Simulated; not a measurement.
Isolated molecules relaxed with PBE0-D4/def2-TZVP; ΔE leaves out vibrations. CBS: MP2 limit from def2 TZ/QZ plus the TZ coupled-cluster correction, frozen cores. This one scheme is used for every species. DFT in def2-TZVPP. HSE06 is defined as in plane-wave codes. def2 core potentials past Kr. For I outer-core shells are correlated without core-valence functions, which leaves a few kJ/mol of doubt a bond. One conformer a species, not always the lowest.

Consider the ligand exchange at the Al–O bond: `C[O][Al]([CH3])[Cl]` + HI → `[CH3][Al]([Cl])[I]` + CH₃OH.

Question: Is it downhill or uphill in electronic energy at CCSD(T)/CBS, and by how much? (An estimate is asked.)

Answer: The calculation gave: Downhill: ΔE = -18.2 kJ/mol.

Question: What do these levels give: PBE-D4, revPBE-D4, BLYP-D4, PBE0-D4, HSE06-D4, CAM-B3LYP-D4, RPA@PBE/def2-TZVPP, HF/def2-SVP, CCSD/def2-SVP, CCSD(T)/def2-TZVPP, MP2/def2-QZVPP, SCS-MP2/def2-QZVPP? (Estimate.)

Answer: The calculation gave: PBE-D4 -17.8, revPBE-D4 -16.9, BLYP-D4 -2.1, PBE0-D4 -21.9, HSE06-D4 -22.7, CAM-B3LYP-D4 -1.6, RPA@PBE/def2-TZVPP -5.7, HF/def2-SVP -13.8, CCSD/def2-SVP -4.9, CCSD(T)/def2-TZVPP -10.1, MP2/def2-QZVPP -21.3, SCS-MP2/def2-QZVPP -15.9 kJ/mol.

Largest T1 diagnostic among the species: 0.011.

From PBE to PBE0 (25 % exact exchange), in def2-TZVPP and without D4, ΔE moves by −4.0 kJ/mol. At CCSD(T), def2-SVP lies +13.3 kJ/mol from the extrapolated value and def2-TZVPP +8.1 kJ/mol.

Wall-clock times of runs on species here (2 to 11 atoms): BLYP-D4/def2-TZVPP single point (4 runs), 0.3 to 3.6 s each; CAM-B3LYP-D4/def2-TZVPP single point (4 runs), 0.45 to 6 s each; PBE0-D4/def2-TZVP relaxation (4 runs), 2 s to 3 min each; PBE0-D4/def2-TZVP vibrational analysis (4 runs), 3.6 s to 4.3 min each. They ran on 2 to 4 threads of Arm Neoverse N1 (where recorded). Some hosts were shared, and the program was a development build.
